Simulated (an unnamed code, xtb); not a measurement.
# C4H6BNS: which of two isomers lies lower

Structure I: `Bc1scnc1C`, a singlet. Structure II: `Bc1cnc(C)s1`, a singlet. Both are isolated molecules in the gas phase, relaxed with B3LYP/def2-SVP; the shapes shown needn't be the lowest conformers.

I (Å):

```yaml
atoms:
  - { symbol: C, position_ang: [0.4820, 1.5381, -0.4765] }
  - { symbol: C, position_ang: [2.0692, -0.2620, -0.9790] }
  - { symbol: C, position_ang: [0.4073, 0.3850, 0.3195] }
  - { symbol: C, position_ang: [-0.5529, 0.1555, 1.4456] }
  - { symbol: B, position_ang: [-0.3318, 2.8218, -0.4435] }
  - { symbol: N, position_ang: [1.3005, -0.6049, 0.0223] }
  - { symbol: S, position_ang: [1.7705, 1.2968, -1.6452] }
  - { symbol: H, position_ang: [-1.2112, 2.9626, 0.3694] }
  - { symbol: H, position_ang: [-0.1094, 3.7115, -1.2269] }
  - { symbol: H, position_ang: [2.8545, -0.9092, -1.3793] }
  - { symbol: H, position_ang: [0.0029, -0.0422, 2.3765] }
  - { symbol: H, position_ang: [-1.1593, -0.7423, 1.2431] }
  - { symbol: H, position_ang: [-1.2200, 1.0114, 1.6007] }
```

II (Å):

```xyz
13

C     0.4456    2.2202    0.1065
C     1.5639    1.4157   -0.0988
C     0.1279   -0.2347    0.1499
C    -0.3826   -1.6401    0.2009
B     0.3704    3.7384    0.1325
N     1.3874    0.0732   -0.0731
S    -0.9162    1.1434    0.3472
H    -0.6696    4.3172    0.3264
H     1.3838    4.3691   -0.0469
H     2.5625    1.8249   -0.2734
H    -0.7210   -1.9642   -0.7983
H    -1.2301   -1.7456    0.8936
H     0.4329   -2.3078    0.5119
```

Runs give these differences E(II) − E(I): GFN2-xTB −0.82 kcal/mol; HF/STO-3G −0.93 kcal/mol (at GFN2-xTB geometries); r2SCAN-D4/def2-SVP −1.82 kcal/mol (at GFN2-xTB geometries).

Estimate E(II) − E(I) at the level CCSD(T)/def2-SVP + ΔMP2/def2-TZVPP.

Too close to call at this level: CCSD(T)/def2-SVP + ΔMP2/def2-TZVPP gives E(II) − E(I) = −0.52 kcal/mol.

Level by level:

```json
{"level": "GFN2-xTB", "geometry": "GFN2-xTB", "E(II) − E(I) (kcal/mol)": "−0.82", "departure from the last row (kcal/mol)": "−0.30", "job, with rough time for the two": "optimisation"}
{"level": "HF/STO-3G", "geometry": "GFN2-xTB", "E(II) − E(I) (kcal/mol)": "−0.93", "departure from the last row (kcal/mol)": "−0.41", "job, with rough time for the two": "single point, 0.54 s"}
{"level": "r2SCAN-D4/def2-SVP", "geometry": "GFN2-xTB", "E(II) − E(I) (kcal/mol)": "−1.82", "departure from the last row (kcal/mol)": "−1.30", "job, with rough time for the two": "single point, 3.8 s"}
{"level": "B3LYP/def2-SVP", "geometry": "B3LYP/def2-SVP", "E(II) − E(I) (kcal/mol)": "−1.28", "departure from the last row (kcal/mol)": "−0.76", "job, with rough time for the two": "optimisation, 2.2 min"}
{"level": "HF/def2-SVP", "geometry": "B3LYP/def2-SVP", "E(II) − E(I) (kcal/mol)": "−1.72", "departure from the last row (kcal/mol)": "−1.20", "job, with rough time for the two": "part of the CCSD(T) run"}
{"level": "MP2/def2-SVP", "geometry": "B3LYP/def2-SVP", "E(II) − E(I) (kcal/mol)": "−0.91", "departure from the last row (kcal/mol)": "−0.39", "job, with rough time for the two": "part of the CCSD(T) run"}
{"level": "CCSD(T)/def2-SVP", "geometry": "B3LYP/def2-SVP", "E(II) − E(I) (kcal/mol)": "−0.86", "departure from the last row (kcal/mol)": "−0.34", "job, with rough time for the two": "single point"}
{"level": "CCSD(T)/def2-SVP + ΔMP2/def2-TZVPP", "geometry": "B3LYP/def2-SVP", "E(II) − E(I) (kcal/mol)": "−0.52", "departure from the last row (kcal/mol)": "", "job, with rough time for the two": "single point, 71 s"}
```

As drawn, both hold the same kinds of bond in the same numbers.

The largest departure from CCSD(T)/def2-SVP + ΔMP2/def2-TZVPP is that of r2SCAN-D4/def2-SVP, 1.30 kcal/mol. The last row adds to CCSD(T) the change of the MP2 difference between the two basis sets, here +0.34 kcal/mol.

With thermal terms from frequencies at re-optimised GFN2-xTB minima (ideal gas, soft modes damped towards free rotors, one conformer each, 298.15 K, 1 atm): the zero-point term adds −0.06 kcal/mol; ΔH is −0.56 and ΔG −0.65 kcal/mol.

The correlated steps freeze 11 core orbitals. Run with the unnamed code, xtb 6.7.1; the last row on 2 threads of Intel(R) Xeon(R) Platinum 8488C (Sapphire Rapids) on a shared host.
